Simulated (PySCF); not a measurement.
Telling isomers of C5H8FNSi apart by NMR

[PySCF: geometry: GFN2-xTB; shielding tensors at PBE0/pcSseg-1 (GIAO); a single conformation; no relativistic terms; rapidly exchanging positions averaged; gas phase]

Shifts are taken against calculated references (same method and geometry level): 1H and 13C vs TMS. Splittings of carbon signals by F and P are missing where no couplings were computed. Where no couplings were computed, multiplicities follow the n + 1 count of equivalent neighbours, and m marks all less simple cases (inequivalent or close neighbours, rings, F or P nearby). Shifts are as computed. Against solution values, carbons near 30 ppm lie about +3 ppm off and those near 130 ppm about +5 ppm. Of 1309 compounds with measured shifts, 239 miss one by over three times the rms of a fit or turn the order of signals round; such compounds aren't used in these exercises. OH and NH positions are gas-phase values without hydrogen bonding to other molecules.

(1) Tabulate the signals of `C=C(C#N)[Si](C)(C)F`, `N=C1C[SiH](/C=C/F)C1` and their relative energies.

(2) What is the quickest way to tell C=C(C#N)[Si](C)(C)F from N=C1C[SiH](/C=C/F)C1?

Answers

(1) 
```tsv
SMILES	carbon types	δC	δH	E rel. (kcal/mol)
C=C(C#N)[Si](C)(C)F	2×C 1×CH2 2×CH3	156.6, 128.3, 122.9, 0.2	7.05 (m, 1H), 6.83 (m, 1H), 0.49 (m, 6H)	0.0
N=C1C[SiH](/C=C/F)C1	1×C 2×CH 2×CH2	179.4, 169.0, 107.3, 34.2, 34.2	10.61 (br s, 1H), 6.89 (m, 1H), 5.56 (m, 1H), 4.71 (m, 1H), 2.68 (m, 1H), 2.54 (m, 1H), 2.46 (m, 1H), 2.14 (m, 1H)	67.6
```

Energies are electronic energies at PBE0/pcSseg-1 on these geometries, without zero-point or thermal terms, each for the one conformer computed, which needn't be the lowest.

(2) Count the carbon signals: 4 against 5. The first has a terminal =CH2 carbon at 156.6 ppm, the second an alkene CH at 169.0 ppm. Their most deshielded carbons lie at 156.6 and 179.4 ppm.

Time and hardware: of two timed runs behind this (PBE0/pcSseg-1 NMR shielding; inputs of 16 atoms), the shorter took 26 s of wall time and the longer 52 s, on one thread of Arm Neoverse N1 or Arm Neoverse V2. The hosts were shared, so the times are rough.
